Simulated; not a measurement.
Trial structure: Si(Me)2(NMe2)2, reference geometry (rough xTB geometry).

```xyz
27

C     -1.8684    -1.6774     0.7058
N     -1.4325    -0.3687     0.2978
C     -2.1070     0.6786     1.0234
Si    -0.0081    -0.0388    -0.6218
C      0.4872    -1.6292    -1.5554
C     -0.3978     1.3275    -1.8881
N      1.2386     0.5600     0.4292
C      1.5742    -0.1346     1.6487
C      2.2951     1.4422     0.0001
H     -1.6763    -1.8533     1.7728
H     -2.9470    -1.7828     0.5410
H     -1.3535    -2.4385     0.1295
H     -3.1894     0.6058     0.8723
H     -1.9089     0.6110     2.1003
H     -1.7675     1.6469     0.6701
H     -0.3328    -2.0402    -2.1347
H      0.8372    -2.4010    -0.8766
H      1.2988    -1.4180    -2.2456
H     -0.4891     2.3033    -1.4231
H      0.3752     1.3949    -2.6464
H     -1.3327     1.1168    -2.3971
H      2.4788    -0.7435     1.5340
H      1.7504     0.5850     2.4542
H      0.7535    -0.7850     1.9351
H      3.2167     0.8919    -0.2282
H      1.9853     1.9825    -0.8890
H      2.5201     2.1645     0.7916
```
Charge 0, spin multiplicity 1.

**Question.** Describe the outcome of relaxing it with B3LYP (VWN5)/def2-SVP, restricted.

**Answer.** After 16 energy evaluations the energy has fallen by 3.90 kcal/mol and the intended bonds are there, in a shape that is tetrahedral. The end point (C2): minimum.

Final distances Si4–N2 1.754 Å, Si4–C5 1.891 Å, Si4–C6 1.891 Å, Si4–N7 1.754 Å; angles at Si4 107, 108, 108, 108, 113, 113°.

Bonds are judged by distance (1.2 times the sum of covalent radii, 1.32 for bridging hydrogen, 1.5 where pieces are held stiffly; atoms across a flat four-ring of two O, N, S or halogen bridges, and doubly bridged s-block atoms, are not joined).
